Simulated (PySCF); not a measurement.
Ligands exchanged one at a time, In NH2-N(CH3)2. Gas-phase values, no solvent. One relaxed conformer stands for each flexible species; it need not be the lowest. Strings in code marks are SMILES.

These are B3LYP-D3(BJ)/def2-TZVP // PBE0-D3(BJ)/def2-SVP run with PySCF values and carry that method's errors. B3LYP has the VWN-RPA correlation part, as in Gaussian. Delta-SCF ions had no search for a lower state. Excitations are Tamm–Dancoff values on a coarser integration grid. The basis has no diffuse functions, so Rydberg states are missing or too high.

```csv
species,T1 excitation (TDA) (eV),vertical ionisation energy (Delta-SCF) (eV),brightest of the four lowest singlets (TDA) (eV),HOMO (eV)
0 of 3 NH2 replaced by N(CH3)2,3.84,8.62,5.50,-6.50
1 of 3 NH2 replaced by N(CH3)2 (`C[N](C)[In]([NH2])[NH2]`),3.16,7.51,4.76,-5.53
2 of 3 NH2 replaced by N(CH3)2,3.03,7.10,4.48,-5.41
```
